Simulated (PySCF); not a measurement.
Al, charge +1, singlet.

PySCF was given this input:
```python
from pyscf import gto, scf, dft

mol = gto.M(
    atom='''
Al    0.00000000    0.00000000    0.00000000
''',
    basis='cc-pvdz',
    charge=1,
    verbose=4,
)

mf = dft.RKS(mol)
mf.xc = 'blyp'
mf.kernel()
```

Question: Predict the HOMO-LUMO gap from BLYP/cc-pVDZ run with PySCF.

Answer: 5.77 eV

Question: Estimate the number of basis functions that BLYP/cc-pVDZ returns for this input.

Answer: 18

Question: Give the HOMO energy at the level BLYP/cc-pVDZ.

Answer: -14.74 eV

Question: What total energy does BLYP/cc-pVDZ give?

Answer: -242.151936 Ha
